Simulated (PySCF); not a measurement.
## NQR parameters of `[PbH3][n]1ccpc1`, C3H6NPPb

Mapped SMILES: `[PbH3:1][n:2]1[cH:3][cH:4][p:5][cH:6]1`. Each H is labelled by its parent atom.

Calculated values (PySCF 2.14.0): field gradients with picture change, PBE0/pcJ-1 (dyall-v2z on Pb, pcJ-1 with s functions decontracted on P), two-component X2C with spin–orbit coupling (screened-nuclear two-electron part), no solvent, finite nuclei, PBE0-D3(BJ)/def2-SVP geometry.

Quadrupole moments (barn): 14N 0.02044.

Q: Give Vzz, the asymmetry η and eQq/h.

A: 
| nucleus | atoms | Vzz (au) | η | eQq/h (MHz) |
| --- | --- | --- | --- | --- |
| 14N | N2 | -0.353 | 0.49 | -1.70 |

Q: What do the heavy atoms' gradients become without picture change, and without relativity?

A: 
```tsv
atoms	with picture change	without	non-relativistic
Pb1	6.941	9.219	4.919
```

Vzz in au. Without picture change the untransformed operator acts on decoupled orbitals, whose amplitude near the nucleus is too large.

Timing: of two timed runs behind this (inputs of 12 atoms), the shorter took 6.3 min of wall time and the longer 23 min, on one thread of AMD EPYC 7571. The hosts were shared with other jobs, which can slow a run.
